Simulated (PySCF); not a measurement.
The aim was a calculation of C₂H₇O, charge +1, singlet, at a GFN2-xTB geometry with PySCF with B3LYP/def2-SVP.

PySCF was given this input:
```python
from pyscf import gto, scf, dft

mol = gto.Mole()
mol.atom = '''
    C    -0.002231    1.216252   -0.237157
    O     0.062536   -0.002934    0.545532
    C     0.018553   -1.212997   -0.252606
    H     0.037133    2.060339    0.449885
    H     0.874227    1.243769   -0.883843
    H    -0.908753    1.263320   -0.841643
    H     0.072429   -2.064957    0.423650
    H    -0.887096   -1.267878   -0.857741
    H     0.895283   -1.217288   -0.899494
    H    -0.681439   -0.013357    1.183507
'''
mol.basis = 'def2-svp'
mol.spin = 0
mol.verbose = 5
mol.build()

mf = dft.RKS(mol)
mf.xc = 'b3lyp'
mf.kernel()
```

The log (banner, timings and long lists left out):

```
Traceback (most recent call last):
  File "input.py", line 19, in <module>
  File "site-packages/pyscf/gto/mole.py", line 2604, in build
  File "site-packages/pyscf/gto/mole.py", line 2392, in nelec
RuntimeError: Electron number 27 and spin 0 are not consistent
Note mol.spin = 2S = Nalpha - Nbeta, not 2S+1
```

### Question
Find the mistake and give the fix.

### Answer
The charge was left out. The program stops before any SCF cycle: `RuntimeError: Electron number 27 and spin 0 are not consistent`. Mend: charge=1.
```diff
 mol.basis = 'def2-svp'
+mol.charge = 1
 mol.spin = 0
```
The mended run converges to -155.22022 Eh.
